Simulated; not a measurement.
**Cost against result**

Saddle point of CH₆FNSi, closed shell (CH₆FNSi ([CH3][SiH]([NH2])[F]) → CH₅NSi ([CH3][SiH][NH]) + HF; bonds formed: F2–H4; bonds broken: Si1–F2, N3–H4), PBE0-D4/def2-TZVP structure:

```csv
atom,x (Å),y (Å),z (Å)
Si1,-0.3770,0.5631,-0.0231
F2,1.9132,0.2582,-0.6536
N3,-0.4211,0.3543,-1.6212
H4,1.2079,0.2125,-1.3498
H5,-0.5418,1.8594,0.6914
C6,-0.2912,-0.8727,1.1216
H7,-0.6507,1.1166,-2.2433
H8,0.4621,-0.7018,1.8939
H9,-0.0444,-1.7786,0.5672
H10,-1.2569,-1.0111,1.6169
```

Barriers are electronic and count from the start structure reached by relaxing down the imaginary mode.

Computed with an electronic-structure code (basis: as named in each row); correlated methods freeze the cores. B3LYP uses VWN-RPA correlation. Extrapolation: Hartree–Fock as exp(−7.88 √X), correlation as X^−2.97.

Times are rough, for one single point on 4 threads of a shared host (Arm Neoverse V1).

The estimate by CCSD(T) at an estimated basis limit (MP2 extrapolated from triple and quadruple zeta, plus CCSD(T) − MP2 in triple zeta) is 3.560 eV.

```json
{"method": "HF", "basis": "STO-3G", "time (s)": "under 1", "barrier (eV)": "5.113", "method less estimate": "1.553"}
{"method": "PBE-D4", "basis": "STO-3G", "time (s)": "under 1", "barrier (eV)": "3.510", "method less estimate": "-0.050"}
{"method": "SPW92", "basis": "def2-SVP", "time (s)": "under 1", "barrier (eV)": "3.088", "method less estimate": "-0.472"}
{"method": "B3LYP-D4", "basis": "6-31G", "time (s)": "under 1", "barrier (eV)": "3.368", "method less estimate": "-0.192"}
{"method": "PBE-D4", "basis": "def2-SVP", "time (s)": "under 1", "barrier (eV)": "3.059", "method less estimate": "-0.501"}
{"method": "PBE0-D4", "basis": "def2-SVP", "time (s)": "under 1", "barrier (eV)": "3.348", "method less estimate": "-0.212"}
{"method": "SPW92", "basis": "def2-TZVPP", "time (s)": "under 1", "barrier (eV)": "3.178", "method less estimate": "-0.382"}
{"method": "PBE-D4", "basis": "def2-TZVPP", "time (s)": "2", "barrier (eV)": "3.159", "method less estimate": "-0.401"}
{"method": "BLYP-D4", "basis": "def2-TZVPP", "time (s)": "2", "barrier (eV)": "3.177", "method less estimate": "-0.383"}
{"method": "B3LYP-D4", "basis": "def2-TZVPP", "time (s)": "2", "barrier (eV)": "3.427", "method less estimate": "-0.133"}
{"method": "CAM-B3LYP-D4", "basis": "def2-TZVPP", "time (s)": "2", "barrier (eV)": "3.563", "method less estimate": "0.003"}
{"method": "wB97M-V", "basis": "def2-SVP", "time (s)": "3", "barrier (eV)": "3.407", "method less estimate": "-0.153"}
{"method": "CCSD(T)", "basis": "def2-SVP", "time (s)": "3", "barrier (eV)": "3.426", "method less estimate": "-0.134"}
{"method": "PBE0-D4", "basis": "def2-TZVPP", "time (s)": "3", "barrier (eV)": "3.454", "method less estimate": "-0.106"}
{"method": "r2SCAN-D4", "basis": "def2-TZVPP", "time (s)": "3", "barrier (eV)": "3.451", "method less estimate": "-0.110"}
{"method": "BHLYP-D4", "basis": "def2-TZVPP", "time (s)": "4", "barrier (eV)": "3.750", "method less estimate": "0.190"}
{"method": "r2SCAN0-D4", "basis": "def2-TZVPP", "time (s)": "4", "barrier (eV)": "3.627", "method less estimate": "0.067"}
{"method": "B2PLYP", "basis": "def2-TZVPP", "time (s)": "4", "barrier (eV)": "3.493", "method less estimate": "-0.067"}
{"method": "PBE-QIDH", "basis": "def2-TZVPP", "time (s)": "4", "barrier (eV)": "3.624", "method less estimate": "0.064"}
{"method": "RPA on PBE", "basis": "def2-TZVPP", "time (s)": "4", "barrier (eV)": "3.464", "method less estimate": "-0.097"}
{"method": "wB97X-V", "basis": "def2-TZVPP", "time (s)": "6", "barrier (eV)": "3.589", "method less estimate": "0.029"}
{"method": "B97M-V", "basis": "def2-TZVPP", "time (s)": "6", "barrier (eV)": "3.547", "method less estimate": "-0.013"}
{"method": "wB97M-V", "basis": "def2-TZVPP", "time (s)": "6", "barrier (eV)": "3.504", "method less estimate": "-0.056"}
{"method": "MP2", "basis": "def2-QZVPP", "time (s)": "21", "barrier (eV)": "3.531", "method less estimate": "-0.029"}
{"method": "CCSD(T)", "basis": "def2-TZVPP", "time (s)": "70", "barrier (eV)": "3.546", "method less estimate": "-0.014"}
```

All methods are single points on the PBE0-D4 structures.

The T1 diagnostic stays at or below 0.016.

Labels in which every atom is bracketed show which atoms are joined, not bond orders.
